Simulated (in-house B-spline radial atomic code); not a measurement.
## Ionising Db V (Db4+) with different functionals

Computed with a B-spline radial code for spherical atoms: scalar-relativistic (spin-free X2C) Hamiltonian, Fermi nucleus of rms radius 5.95995 fm, spin-polarised at highest spin, spherical fractional occupations for the functionals, the average over the highest-spin determinants for Hartree-Fock. The ionisation energy is the difference of two self-consistent energies, [Rn] 5f14 6d1 → [Rn] 5f14, without Breit or QED terms; ε is the level of the shell that loses the electron (its least bound occupied spin orbital). There is no spin-orbit coupling in this Hamiltonian.

Hybrids are left out here: with spherical fractional occupations of an open shell their exact exchange keeps a self-interaction that integer-occupation calculations don't have.

| method | rung | ΔSCF (eV) | -ε(6d) (eV) |
| --- | --- | --- | --- |
| Hartree-Fock | Hartree-Fock | 42.80 | 43.09 |
| LDA VWN5 | LDA | 44.22 | 38.70 |
| LDA PW92 | LDA | 44.21 | 38.69 |
| LDA exchange-only | LDA | 42.84 | 37.42 |
| PBE | GGA | 43.85 | 38.34 |
| PBEsol | GGA | 43.86 | 38.38 |
| BLYP | GGA | 43.89 | 38.32 |
| RPBE | GGA | ? | ? |
| PW91 | GGA | 43.96 | 38.43 |
| BP86 | GGA | 43.87 | 38.42 |
| AM05 | GGA | 43.82 | 38.35 |
| OLYP | GGA | 43.81 | 38.23 |
| TPSS | meta-GGA | 43.61 | 38.12 |
| SCAN | meta-GGA | 44.04 | 38.61 |
| r2SCAN | meta-GGA | 43.39 | 38.07 |
| M06-L | meta-GGA | 42.76 | 37.31 |
| revTPSS | meta-GGA | ? | ? |

Question: What does RPBE give?

Answer: ΔSCF 43.74 eV, and -ε(6d) = 38.21 eV.

Question: What does revTPSS give?

Answer: ΔSCF 43.55 eV, and -ε(6d) = 38.09 eV.

Question: How do they compare with the NIST value?

Answer: NIST lists 43 eV ± 1.9 (tabulated theory, ground level to ground level). Errors run from -0.24 to +1.22 eV; all lie within about twice that uncertainty, so the table can't rank the methods. Hartree-Fock also lacks correlation.

Run times: 17 timed runs behind this took 0.36 to 0.67 s of wall time each (median 0.39 s), on one thread (processor not recorded).
